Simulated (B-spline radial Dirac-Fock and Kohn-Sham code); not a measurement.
# At⁷⁴⁺: scattering cross sections and density moments

System: astatine as At⁷⁴⁺ in the configuration [Ne] 3s1.

Level of theory: relativistic Hartree-Fock (Dirac-Fock) wave functions, averaged over the configuration; an atomic code on a B-spline grid.

* Sum of ⟨r⟩: 0.6504 bohr
* Sum of ⟨r²⟩: 0.06057 bohr²
* Sum of ⟨1/r⟩: 417.77 per bohr
* Langevin diamagnetic susceptibility: -0.0480 × 10⁻⁶ cm³/mol
* Lamb shielding (α²/3)Σ⟨1/r⟩: 7416 ppm

Coherent scattering is the Thomson cross section weighted by f₀², without anomalous dispersion; incoherent scattering is Klein-Nishina weighted by S. The Lamb formula is the non-relativistic shielding expression. Electron correlation is left out. A dash stands where the photon energy is too low for the impulse approximation behind that column.

```csv
hν (keV),coherent (b),incoherent (b),incoherent per electron (b)
1,80.47,–,–
5,79.97,–,–
10,78.43,–,–
30,65.51,–,–
50,50.18,1.425,0.130
100,24.98,2.487,0.226
200,9.084,3.065,0.279
1000,0.5389,2.198,0.200
```

Incoherent scattering overtakes coherent scattering between 200 and 1000 keV.

Values without a named source are computed, but for edge energies of neutral atoms, which are taken from tables.
